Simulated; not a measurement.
Results of a calculation; reference values are marked as such.
Numerical settings for neutral darmstadtium, [Rn] 5f14 6d9 7s1. Code: a radial shooting solver on a logarithmic mesh with Libxc functionals. Model: scalar-relativistic Kohn-Sham, SCAN, spin-polarised, spherical densities, finite nucleus; open shells are filled with parallel spins first (spin-orbit coupling, left out, can overturn this in heavy ions); meta-GGA in the generalised Kohn-Sham scheme; Fermi nuclear charge, rms radius 6.05 fm (estimated from 0.836 A^(1/3) + 0.57 fm). The defaults (mesh step 0.008 in ln r, mesh end at 40 bohr or more with all orbitals vanishing there, Anderson mixing 0.5 over 9 steps, residual threshold near 1e-9 with the energy settled to 1e-9 hartree or 1e-11 of itself, here a cap of 99 iterations) give E = -44681.014 hartree and 6d at -5.479 eV in 12 iterations. Run on one thread of a shared host, so times are rough (Arm Neoverse N1): 0.44 s of CPU time, 0.44 s wall, 12 iterations on 2440 mesh points. Changes against that run (0 stands for a change within the tolerance of the run):

[
 {"setting": "mesh step in ln r 0.2", "iterations": "2", "converged": "no", "E (mhartree)": "diverged", "e(6d) (meV)": "-", "CPU (s)": "0.01"},
 {"setting": "mesh step in ln r 0.005", "iterations": "12", "converged": "yes", "E (mhartree)": "+0.215", "e(6d) (meV)": "0", "CPU (s)": "0.68"},
 {"setting": "mesh step in ln r 0.003", "iterations": "12", "converged": "yes", "E (mhartree)": "+0.204", "e(6d) (meV)": "0", "CPU (s)": "1.1"},
 {"setting": "mesh end (bohr) 2", "iterations": "12", "converged": "level above zero", "E (mhartree)": "+1.99e+04", "e(6d) (meV)": "+7.84e+04", "CPU (s)": "0.34"},
 {"setting": "mesh end (bohr) 12", "iterations": "12", "converged": "yes", "E (mhartree)": "+0.0213", "e(6d) (meV)": "+0.441", "CPU (s)": "0.41"},
 {"setting": "residual threshold 0.001", "iterations": "12", "converged": "yes", "E (mhartree)": "0", "e(6d) (meV)": "0", "CPU (s)": "0.43"},
 {"setting": "residual threshold 1e-13", "iterations": "29", "converged": "yes", "E (mhartree)": "0", "e(6d) (meV)": "-0.0299", "CPU (s)": "0.68"},
 {"setting": "mixing 2.5", "iterations": "15", "converged": "yes", "E (mhartree)": "+0.0022", "e(6d) (meV)": "-0.0407", "CPU (s)": "0.55"},
 {"setting": "linear mixing, mixing 1", "iterations": "7", "converged": "no", "E (mhartree)": "diverged", "e(6d) (meV)": "-", "CPU (s)": "0.54"},
 {"setting": "linear mixing, mixing 0.5", "iterations": "22", "converged": "yes", "E (mhartree)": "+0.00365", "e(6d) (meV)": "-0.0214", "CPU (s)": "0.69"},
 {"setting": "mixing history 20", "iterations": "12", "converged": "yes", "E (mhartree)": "0", "e(6d) (meV)": "0", "CPU (s)": "0.44"},
 {"setting": "iteration cap 3", "iterations": "3", "converged": "no", "E (mhartree)": "-98.8", "e(6d) (meV)": "-274", "CPU (s)": "0.14"}
]

Settled on a wrong energy, with an occupied level pushed above zero by the early mesh end: mesh end (bohr) 2 (+19.9 hartree). Apart from these: no run marked as converged misses the energy by more than 1 mhartree. A mesh that ends early acts as a hard wall.
